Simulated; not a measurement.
Molecular dynamics of C3H10FNSi

Input:

```yaml
crystal:
  periodic: [false, false, false]
  atoms:
    - { symbol: C, position_ang: [0.054828, -1.159593, 1.217328] }
    - { symbol: C, position_ang: [0.581681, -0.192157, 0.165564] }
    - { symbol: C, position_ang: [1.386122, -0.924838, -0.863374] }
    - { symbol: F, position_ang: [0.508918, -1.840285, -1.605087] }
    - { symbol: Si, position_ang: [-0.764504, 0.904001, -0.733569] }
    - { symbol: "N", position_ang: [-1.421227, 2.106441, 0.321534] }
    - { symbol: H, position_ang: [0.894948, -1.683014, 1.713415] }
    - { symbol: H, position_ang: [-0.681055, -1.906431, 0.793776] }
    - { symbol: H, position_ang: [-0.415542, -0.536836, 1.980903] }
    - { symbol: H, position_ang: [1.252002, 0.555403, 0.668555] }
    - { symbol: H, position_ang: [1.765597, -0.201, -1.600014] }
    - { symbol: H, position_ang: [2.179235, -1.566257, -0.458363] }
    - { symbol: H, position_ang: [-0.097073, 1.353848, -2.015254] }
    - { symbol: H, position_ang: [-2.042973, 0.112096, -1.066051] }
    - { symbol: H, position_ang: [-2.406881, 2.47235, 0.230417] }
    - { symbol: H, position_ang: [-0.737085, 2.778943, 0.780112] }
basis:
  gaussian: { orbitals: "6-31G" }
hamiltonian:
  xc: blyp
  dispersion: d4
md:
  timestep: 0.5
  n_steps: 100
  ensemble: nve_milne
  temperature: 300.0
  initial_velocities: maxwell_boltzmann
  seed: 594104
scf:
  lower_state_search: "off"
```

Launched with:

```bash
$ dft run input.yaml --threads 1 --pin off --max-ram 2048MiB --backend cpu --events-out ev --progress --plain --runs-dir out
```

It goes on from the last frame of an earlier run, with new velocities.

Output, in part (step lines, the closing report, with atoms numbered from 0):

```
md step     0: t =     0.00 fs  T =   300.0 K  F+E_penalty+E_count = -15353.28201661 eV  E_kin = 0.542892 eV  conserved = -15352.73912462 eV  (16 SCF iters)
[... lines left out ...]
Total energy: -15353.15467360 eV, -564.2180275129 hartree
Atom 0 at     0.007925    -1.108042     1.275348 Å, force     1.297948     0.263384    -0.231326 eV/Å
Atom 1 at     0.607241    -0.208339     0.161876 Å, force    -0.288563     0.816652    -0.005263 eV/Å
Atom 2 at     1.421876    -0.947747    -0.886150 Å, force     1.059407     0.024392     0.794024 eV/Å
Atom 3 at     0.536760    -1.798897    -1.620892 Å, force    -0.998595    -0.327706    -1.294986 eV/Å
Atom 4 at    -0.844795     0.873876    -0.761735 Å, force     0.932611    -2.137068     0.433502 eV/Å
Atom 5 at    -1.308961     2.140145     0.332993 Å, force    -1.050813     0.930733     0.395006 eV/Å
Atom 6 at     0.799770    -1.490682     1.943296 Å, force     0.191801     0.198376     0.191528 eV/Å
Atom 7 at    -0.360538    -2.006941     0.791957 Å, force    -0.989908    -0.219686    -0.067152 eV/Å
Atom 8 at    -0.693203    -0.531632     1.883588 Å, force    -0.509510    -0.313077     0.054983 eV/Å
Atom 9 at     1.282077     0.575707     0.573134 Å, force    -0.123142    -0.081345     0.197259 eV/Å
Atom 10 at     1.942666    -0.176009    -1.504794 Å, force    -0.259336    -0.624189    -0.288451 eV/Å
Atom 11 at     2.155695    -1.718746    -0.529506 Å, force     0.029702     0.867792     0.389169 eV/Å
Atom 12 at    -0.199031     1.300802    -2.044209 Å, force    -0.116460     0.190907    -0.371519 eV/Å
Atom 13 at    -2.059205    -0.062495    -0.953371 Å, force     0.326543     0.362463    -0.271325 eV/Å
Atom 14 at    -2.227218     2.557940     0.162744 Å, force     0.158357     0.161555     0.186970 eV/Å
Atom 15 at    -0.949257     2.373630     1.252067 Å, force     0.339959    -0.113184    -0.112420 eV/Å
Dipole moment:     0.090018     0.340083     0.399594 e Å
```

The steps, from the saved trajectory:

```
time (fs)  T (K)  potential energy less start (eV)  conserved less start (meV/atom)
        0    300                             0.000                             0.00
      1.5    299                             0.002                            -0.02
        3    226                             0.133                            -0.02
      4.5    162                             0.249                            -0.02
        6    190                             0.199                            -0.01
      7.5    184                             0.209                            -0.01
        9    170                             0.236                            -0.01
     10.5    235                             0.117                            -0.01
       12    291                             0.016                            -0.01
     13.5    256                             0.080                            -0.02
       15    261                             0.070                            -0.02
     16.5    307                            -0.012                            -0.01
       18    273                             0.049                            -0.01
     19.5    229                             0.128                            -0.01
       21    237                             0.113                            -0.01
     22.5    222                             0.140                            -0.02
       24    181                             0.216                            -0.02
     25.5    185                             0.209                            -0.01
       27    193                             0.193                            -0.01
     28.5    204                             0.173                            -0.01
       30    242                             0.105                            -0.01
     31.5    279                             0.038                            -0.01
       33    276                             0.043                            -0.02
     34.5    285                             0.027                            -0.02
       36    254                             0.083                            -0.01
     37.5    201                             0.180                            -0.01
       39    211                             0.160                            -0.01
     40.5    235                             0.117                            -0.01
       42    212                             0.159                            -0.02
     43.5    222                             0.140                            -0.02
       45    246                             0.098                            -0.01
     46.5    186                             0.207                            -0.01
       48    153                             0.266                            -0.01
     49.5    211                             0.161                            -0.01
```

The run went to its last step. The conserved energy stayed within 0.028 meV per atom of its start (net change -0.015 meV per atom), so the integration is sound. A run of 0.05 ps of so small a system gives no equilibrium averages. Limits of this set-up: no polarisation functions.

The same pairs are bonded in the first frame and the last. Pairs count as bonded within 1.25 times the sum of covalent radii (0.12 Å more for H–H).

Last frame:

```xyz
16
Properties=species:S:1:pos:R:3
C 0.008 -1.108 1.275
C 0.607 -0.208 0.162
C 1.422 -0.948 -0.886
F 0.537 -1.799 -1.621
Si -0.845 0.874 -0.762
N -1.309 2.140 0.333
H 0.800 -1.491 1.943
H -0.360 -2.007 0.792
H -0.693 -0.532 1.884
H 1.282 0.576 0.573
H 1.943 -0.176 -1.505
H 2.156 -1.719 -0.529
H -0.199 1.301 -2.044
H -2.059 -0.062 -0.953
H -2.227 2.558 0.163
H -0.949 2.374 1.252
```

Time of the run: 11 min on 1 thread of Arm Neoverse N1 (shared host), peak memory 0.12 GiB.
